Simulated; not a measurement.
Consider the formal hydrolysis of a Ti–C bond: `[CH3][Ti]([Cl])([Cl])[Cl]` + H₂O → `[OH][Ti]([Cl])([Cl])[Cl]` + CH₄.

Isolated molecules relaxed with PBE0-D4/def2-TZVP; ΔE leaves out vibrations. CCSD(T)/CBS adds triple-zeta CCSD(T) − MP2 to the extrapolated MP2 energy (def2 sets, frozen cores). This one scheme is used for every species. Functionals use def2-TZVPP. B3LYP here is the variant with VWN-RPA as its local correlation; programs differ in this. For Ti outer-core shells are correlated without core-valence functions, which leaves a few kJ/mol of doubt a bond. Scalar relativity is left out up to krypton. Each species was taken in one conformer, which may not be the lowest.

```tsv
level	ΔE (kJ/mol)
revPBE	-161.8
PBE0	-154.9
B3LYP	-163.2
r2SCANh	-160.6
BHLYP	-156.9
HF/def2-SVP	-158.7
CCSD/def2-TZVPP	-145.3
CCSD/CBS(def2)	-136.3
```

(1) What does CCSD(T)/CBS give? (An estimate is asked.)

Largest T1 diagnostic among the species: 0.024, so the coupled-cluster value is less sure than usual.

Results:

(1) Computed: -144.0 kJ/mol. The listed levels differ from it by -17.8, -10.9, -19.2, -16.6, -12.9, -14.7, -1.3, 7.7 kJ/mol.

From BLYP to BHLYP (50 % exact exchange), in def2-TZVPP and without D4, ΔE moves by +12.9 kJ/mol. Leaving LDA and LC-ωPBE aside and taking each functional with its dispersion term where it has one, the values, not all of them listed here, spread over 14.1 kJ/mol, from BLYP-D4 to ωB97M-V.

CCSD(T)/CBS has its own doubt, a few kJ/mol and more with outer-core shells, so smaller differences from it don't rank the levels.

Wall times of runs on species here (3 to 8 atoms): BLYP-D4/def2-TZVPP single point (4 runs), 0.2 to 2.5 s each on 2 to 4 threads; LC-wPBE/def2-TZVPP single point (2 runs), 2.2 to 3.3 s each on 4 threads; wB97M-V/def2-TZVPP single point (4 runs), 0.55 to 14 s each on 2 to 4 threads; CCSD(T)/def2-TZVPP single point (4 runs), 0.3 s to 3.6 min each on 2 to 4 threads. They ran on AMD EPYC 7R43 or Intel Xeon Platinum 8488C (where recorded). Some hosts were shared with other jobs. The program was a development build.
